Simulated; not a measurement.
Results of a calculation; reference values are marked as such.
Species: Tb17+. Configuration: [Kr] 4d10 4f1.5 5p0.5 (fractional occupations, a model configuration).

Code: a radial shooting solver on a logarithmic mesh with Libxc functionals. Model: Dirac Kohn-Sham, PBEsol, spin-unpolarised, spherical densities, point nucleus; open shells fill j = l - 1/2 first.

Energy parts (eV):
part                      energy
total                 -316126.02
kinetic                346024.34
electron-nucleus      -758377.20
Hartree                102706.89
exchange-correlation    -6480.05

Orbitals (lengths in bohr, moments of r in powers of bohr; <r^-3> diverges for s and p1/2; r(90%) holds 90 % of the orbital's charge):
| orbital | occ. | eigenvalue (eV) | <r^-3> | <r^4> | r(90%) |
|---|---|---|---|---|---|
| 1s1/2 | 2 | -52192.04 | - | 1.064e-06 | 0.0389 |
| 2s1/2 | 2 | -8988.856 | - | 0.0001678 | 0.142 |
| 2p1/2 | 2 | -8562.091 | - | 0.0001035 | 0.125 |
| 2p3/2 | 4 | -7816.194 | 10430 | 0.0001373 | 0.135 |
| 3s1/2 | 2 | -2315.434 | - | 0.006440 | 0.351 |
| 3p1/2 | 2 | -2130.149 | - | 0.005832 | 0.343 |
| 3p3/2 | 4 | -1975.914 | 2233 | 0.007184 | 0.361 |
| 3d3/2 | 4 | -1656.648 | 375.9 | 0.005151 | 0.334 |
| 3d5/2 | 6 | -1623.044 | 332.9 | 0.005493 | 0.339 |
| 4s1/2 | 2 | -767.0095 | - | 0.1388 | 0.752 |
| 4p1/2 | 2 | -693.1841 | - | 0.1512 | 0.770 |
| 4p3/2 | 4 | -655.5910 | 549.0 | 0.1809 | 0.805 |
| 4d3/2 | 4 | -532.8662 | 83.26 | 0.2159 | 0.846 |
| 4d5/2 | 6 | -525.5592 | 73.15 | 0.2272 | 0.856 |
| 4f5/2 | 1.5 | -376.3996 | 14.61 | 0.2938 | 0.920 |
| 4f7/2 | 0 | -374.9537 | 14.23 | 0.2994 | 0.924 |
| 5p1/2 | 0.5 | -325.2620 | - | 2.225 | 1.50 |
| 5p3/2 | 0 | -313.9553 | 167.5 | 2.548 | 1.55 |

The highest occupied level is 5p1/2 at -325.26 eV. The configuration is held as typed, so some empty levels lie below it. Summed over all electrons, <r^2> = 8.903 bohr^2, which gives a Langevin (diamagnetic) susceptibility term of -7.05 x 10^-6 cm^3/mol.

The run behind this took 0.18 s (wall time) on one thread (processor not recorded).
